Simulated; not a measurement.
Results of a calculation; reference values are marked as such.
Lu4+, 67 electrons, occupied as [Xe] 4f13 (the NIST ground configuration). Level of theory: scalar-relativistic Kohn-Sham, LDA (Slater exchange, Perdew-Wang correlation), spin-polarised, spherical densities, finite nucleus; open shells are filled with parallel spins first (spin-orbit coupling, left out, can overturn this in heavy ions); Fermi nuclear charge, rms radius 5.37 fm (a radial shooting solver on a logarithmic mesh with Libxc functionals).

Unscreened Slater integrals over Kohn-Sham orbitals (cm^-1). They are taken over the spin-up orbitals. Empty in this configuration: 5d.

integral    value
F0(4f,4f)  298880
F2(4f,4f)  142070
F4(4f,4f)   89125
F6(4f,4f)   64115
F0(4f,5p)  180970
F2(4f,5p)   59949
G2(4f,5p)   28927
G4(4f,5p)   22795
F0(4f,5s)  203230
G3(4f,5s)   34972
F0(4f,5d)  138670
F2(4f,5d)   34596
F4(4f,5d)   16809
G1(4f,5d)   15129
G3(4f,5d)   12694
G5(4f,5d)  9770.9
F0(5p,5p)  149490
F2(5p,5p)   80857
F0(5p,5s)  159620
G1(5p,5s)  106760
F0(5p,5d)  124130
F2(5p,5d)   61602
G1(5p,5d)   73188
G3(5p,5d)   45402
F0(5s,5s)  172850
F0(5s,5d)  129090
G2(5s,5d)   46877
F0(5d,5d)  109390
F2(5d,5d)   58126
F4(5d,5d)   38760

Derived for the open shells (J is the average intra-shell exchange parameter used in DFT+U). 4f: F4/F2 = 0.627, F6/F2 = 0.451, J = (286 F2 + 195 F4 + 250 F6)/6435 = 11510 cm^-1.

Timing: the calculation behind this took 0.33 s of wall time on one thread (processor not recorded).
